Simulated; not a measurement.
The numbers below are computed, except where a source is named.
Bk3+, configuration [Rn] 5f8 (the NIST ground configuration). Level of theory: Dirac Kohn-Sham, PBEsol, spin-unpolarised, spherical densities, finite nucleus; open shells fill j = l - 1/2 first; Fermi nuclear charge, rms radius 5.82 fm (estimated from 0.836 A^(1/3) + 0.57 fm) (a radial shooting solver on a logarithmic mesh with Libxc functionals).

Normalised radial functions P(r) = r R(r) (large component), r in bohr:

```
   r/bohr * 6s1/2, o 6d3/2, + 7s1/2 (the largest magnitude, 1.05, reaches the edge; | marks zero, & curves that meet)
 0.001324                             o+*
 0.001809                             o+ *
 0.002471                             o+ *
 0.003376                             o+  *
 0.004611                             o + *
   0.0063                             o+ *
 0.008607                             o+ *
  0.01176                             &*
  0.01594                            *&
  0.02177                          * +|o
  0.02974                        *  + |o
  0.04063                        *  + | o
  0.05551                            *+  o
  0.07583                             | + o*
   0.1036                             |  &    *
   0.1415                             o+*
   0.1934                     *   o+  |
   0.2642                    *   o+   |
   0.3609                            o| +  *
    0.493                             |     +o       *
   0.6735                             +  *    o
   0.9202          *          +       |o
    1.257  *               o   +      |
    1.717           &                 |   +
    2.346           o          *      |               +
    3.205                 o          *|                +
    4.379                        o    *        +
    5.982                            o*  +
    8.173                             &
```

6s1/2: eigenvalue -81.698 eV, 5 radial nodes at r = 0.0140, 0.0582, 0.150, 0.328, 0.704 bohr, <r> = 1.32 bohr, 90 % of the charge inside 1.87 bohr. 6d3/2 (empty): eigenvalue -23.741 eV, 3 radial nodes at r = 0.141, 0.373, 0.937 bohr, <r> = 2.32 bohr, 90 % of the charge inside 3.43 bohr. 7s1/2 (empty): eigenvalue -23.343 eV, 6 radial nodes at r = 0.0140, 0.0582, 0.150, 0.326, 0.683, 1.55 bohr, <r> = 3.05 bohr, 90 % of the charge inside 4.30 bohr.

Run time: the calculation behind this took 0.23 s of wall time on one thread (processor not recorded).
